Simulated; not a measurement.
Reactions of CH₈OSi₂ (`CO[SiH2][SiH3]`).

Program: an electronic-structure code. Geometries: PBE0-D4/def2-TZVP. ΔE: electronic, gas phase. CCSD(T)/CBS adds triple-zeta CCSD(T) − MP2 to the extrapolated MP2 energy (def2 sets, frozen cores). This one scheme is used for every species. DFT in def2-TZVPP. No spin–orbit coupling; open shells (•) take unrestricted orbitals. For Ge outer-core shells are correlated without core-valence functions, which leaves a few kJ/mol of doubt a bond. Scalar relativity is left out up to krypton. Each species was taken in one conformer, which may not be the lowest.

```csv
reaction,PBE0-D4 (kJ/mol),r2SCAN-D4 (kJ/mol),MP2/CBS(def2) (kJ/mol),CCSD(T)/CBS(def2) (kJ/mol)
`CO[SiH2][SiH3]` + HCl → `[SiH3][SiH2]Cl` + CH₃OH,-15,-11,-12,-9
`CO[SiH2][SiH3]` → `C[O]`• + `[SiH2][SiH3]`•,434,426,510,472
`CO[SiH2][SiH3]` + `OBF` → `FBO[SiH2][SiH3]` + CH₃OH,4,3,4,2
`CO[SiH2][SiH3]` + `CSS` → `CSS[SiH2][SiH3]` + CH₃OH,11,20,15,19
`CO[SiH2][SiH3]` + H₂S → `CO[SiH2]S` + SiH₄,-62,-68,-78,-69
`CO[SiH2][SiH3]` → `CO[SiH3]` + `[SiH2]`,253,257,246,232
`CO[SiH2][SiH3]` + `[NH2][GeH3]` → `CO[SiH2][NH][GeH3]` + SiH₄,-70,-78,-92,-85
`CO[SiH2][SiH3]` + `O[BH][AlH2]` → `[AlH2][BH]O[SiH3]` + `CO[SiH3]`,-65,-76,-92,-84
```

Largest T1 diagnostic: 0.019, for `C[O]`•.

Wall-clock times of runs on species here: PBE0-D4/def2-TZVP vibrational analysis (16 runs), 0.9 s to 2.9 min each. They ran on 2 to 4 threads of various AMD EPYC and Intel Xeon processors (where recorded), plus one NVIDIA H100 GPU for one of the runs. Some shared hosts and GPUs; development build.
